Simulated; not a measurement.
Reaction (substitution at a C–N bond): `BN(C(C)C)C(C)C` + `[NH2][Cd][OH]` → `CC(C)[O][Cd][NH2]` + `BNC(C)C`

Program: an electronic-structure code. Geometries: PBE0-D4/def2-TZVP. ΔE: electronic, gas phase. CCSD(T)/CBS is the MP2 limit (def2-TZVPP, def2-QZVPP) plus CCSD(T) − MP2 in def2-TZVPP, frozen cores. Functionals use def2-TZVPP. Elements past krypton have def2 core potentials. For Cd outer-core shells are correlated without core-valence functions, which leaves a few kJ/mol of doubt a bond. Each species was taken in one conformer, which may not be the lowest.

`BN(C(C)C)C(C)C`:

Cartesian coordinates in Å:
```
B 0.651 0.469 1.905
N 0.085 0.141 0.684
C -1.347 -0.135 0.555
C -1.618 -1.567 0.116
C -2.047 0.873 -0.345
C 0.878 0.051 -0.552
C 1.491 1.394 -0.919
C 1.932 -1.041 -0.460
H -0.052 0.525 2.873
H 1.825 0.690 1.982
H -1.749 -0.015 1.565
H -1.247 -1.762 -0.894
H -2.693 -1.761 0.111
H -1.145 -2.276 0.797
H -1.700 0.808 -1.380
H -3.124 0.687 -0.350
H -1.877 1.892 0.009
H 0.187 -0.225 -1.353
H 2.025 1.324 -1.870
H 2.200 1.713 -0.152
H 0.721 2.162 -1.012
H 1.476 -2.004 -0.224
H 2.658 -0.807 0.321
H 2.469 -1.136 -1.408
```

`[NH2][Cd][OH]`:

Cartesian coordinates in Å:
```
N -0.994 0.294 1.241
Cd 0.237 -0.310 -0.216
O 1.423 -1.154 -1.533
H -1.850 0.694 0.873
H -0.572 1.010 1.821
H 1.756 -0.535 -2.186
```

`CC(C)[O][Cd][NH2]`:

Cartesian coordinates in Å:
```
C 0.175 -1.733 -0.498
C -0.996 -0.859 -0.080
C -1.370 0.125 -1.176
O -0.756 -0.215 1.139
Cd 0.722 1.080 1.306
N 2.226 2.395 1.471
H 0.440 -2.422 0.306
H 1.053 -1.110 -0.721
H -0.050 -2.315 -1.396
H -1.862 -1.518 0.092
H -2.202 0.753 -0.852
H -1.658 -0.384 -2.100
H -0.517 0.776 -1.409
H 2.898 2.114 2.176
H 1.896 3.314 1.741
```

`BNC(C)C`:

Z-matrix (Å, degrees):
```
C
N 1 1.452
C 1 1.521 2 110.8
C 1 1.521 2 110.8 3 -124.3
H 1 1.094 2 105.9 3 117.9
B 2 1.382 1 127.4 3 -117.1
H 2 1.011 1 113.2 3 62.8
H 3 1.091 1 110.8 2 57.6
H 3 1.092 1 110.9 2 178.3
H 3 1.095 1 110.7 2 -62.3
H 4 1.092 1 110.9 2 -178.2
H 4 1.095 1 110.7 2 62.3
H 4 1.091 1 110.8 2 -57.6
H 6 1.199 2 118.9 1 -0.0
H 6 1.197 2 118.9 1 179.9
```

```tsv
level	ΔE (kJ/mol)	difference from CCSD(T)/CBS
PBE0-D4	3.7	-7.9
r2SCAN0-D4	1.0	-10.6
BHLYP-D4	-1.5	-13.1
ωB97M-V	5.4	-6.2
B2PLYP	-2.7	-14.3
BLYP	-15.3	-26.9
PBE0	-4.0	-15.6
r2SCANh	-3.6	-15.2
CAM-B3LYP	-7.0	-18.6
LC-ωPBE	-0.2	-11.8
MP2/def2-SVP	-3.0	-14.6
CCSD(T)/def2-SVP	-8.3	-19.9
HF/def2-TZVPP	-19.6	-31.2
MP2/def2-TZVPP	15.1	3.5
CCSD/def2-TZVPP	5.2	-6.4
HF/CBS(def2)	-17.6	-29.2
CCSD(T)/CBS	11.6	0
```

Largest T1 diagnostic among the species: 0.016.

The D4 term adds +12.4 kJ/mol with B3LYP and +7.7 kJ/mol with PBE0; it sums over pairs of atoms, weighted by their polarisabilities, and B3LYP, whose exchange is more repulsive, gets the larger term. At CCSD(T), def2-SVP lies −19.9 kJ/mol from the extrapolated value and def2-TZVPP −3.8 kJ/mol.

B3LYP here is the variant with VWN-RPA as its local correlation; programs differ in this.

CCSD(T)/CBS has its own doubt, a few kJ/mol and more with outer-core shells, so smaller differences from it don't rank the levels.

Wall times of runs on species here (6 to 24 atoms): PBE0-D4/def2-TZVPP single point (4 runs), 1.4 to 13 s each on 2 to 4 threads, plus one NVIDIA H100 GPU for 2 of the runs; LC-wPBE/def2-TZVPP single point (4 runs), 1.4 to 14 s each on 2 to 4 threads, plus one NVIDIA H100 GPU for 2 of the runs; B97M-V/def2-TZVPP single point (4 runs), 3.2 to 12 s each on 2 to 4 threads, plus one NVIDIA H100 GPU for 2 of the runs; wB97M-V/def2-TZVPP single point (4 runs), 6 to 22 s each on 2 to 4 threads, plus one NVIDIA H100 GPU for 2 of the runs; PBE0-D4/def2-TZVP relaxation (4 runs), 10 to 75 s each on 2 to 4 threads, plus one NVIDIA H100 GPU for 2 of the runs; PBE0-D4/def2-TZVP vibrational analysis (3 runs), 39 s to 2.9 min each on 2 to 4 threads, plus one NVIDIA H100 GPU for one of the runs. They ran on AMD EPYC 7R13 or Arm Neoverse V2 (where recorded). Some hosts and some GPUs were shared, and the program was a development build.
